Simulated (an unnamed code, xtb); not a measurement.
**Ranking isomers of C7H14O2**

6 gas-phase structures of C7H14O2, from a drawn sample of its isomers (lower ones may exist). Each was relaxed with GFN2-xTB; where two conformers were screened, the lower at r2SCAN-D4/def2-SVP is listed:

A. `CCC(=O)OCC(C)C`, a singlet
B. `CCOC(=O)C(C)(C)C`, a singlet
C. `CCOC(=O)CC(C)C`, a singlet
D. `CO[C@@H]1CCC[C@H]1CO`, a singlet
E. `CC(=O)OCCC(C)C`, a singlet
F. `CCCCC(=O)OCC`, a singlet

Make a reasoned guess at their ranking by r2SCAN-D4/def2-SVP single-point energy.

Calculated order at r2SCAN-D4/def2-SVP: B (0.0), A (0.9), C (1.2), E (2.1), F (2.7), D (28.6) kcal/mol. Less than 1 kcal/mol parts B and A; A and C; C and E; E and F, so the order within those pairs means little.

Energies above the lowest of each column, in kcal/mol; the last columns are at PBE-D3(BJ)/def2-SVP geometries:

```
structure  GFN2-xTB  HF/STO-3G  r2SCAN-D4/def2-SVP  PBE-D3(BJ)/def2-SVP  PBE0-D4/def2-TZVP
        B       0.0        3.0                 0.0                  0.0                0.1
        A       1.4        2.4                 0.9                  0.1                0.0
        C       1.1        3.1                 1.2                  0.3                0.1
        E       1.2        5.2                 2.1                  0.7                0.8
        F       2.9        4.8                 2.7                  1.4                1.7
        D      12.7        0.0                28.6                 26.5               23.2
```

PBE0-D4/def2-TZVP puts A lowest, with B and C and E within 1 kcal/mol; HF/STO-3G picks D. PBE0-D4/def2-TZVP orders those it was run on as A (0.0), B (0.1), C (0.1), E (0.8), F (1.7), D (23.2) kcal/mol. Less than 1 kcal/mol parts A and B; B and C; C and E; E and F, so the order within those pairs means little. Some further structures that were screened fall inside this span and aren't listed. Flexible structures stand in one conformer each, not always the lowest. A keeps a small imaginary mode.

Over these structures GFN2-xTB departs from r2SCAN-D4/def2-SVP by 4.4 kcal/mol on average once a common shift is removed. The r2SCAN-D4/def2-SVP energy: about 3.6 s on a shared host (unnamed code).

Hardware used for the timed runs behind this: 4 threads of Arm Neoverse V1. The machines were shared with other jobs. The unnamed code was a development build.
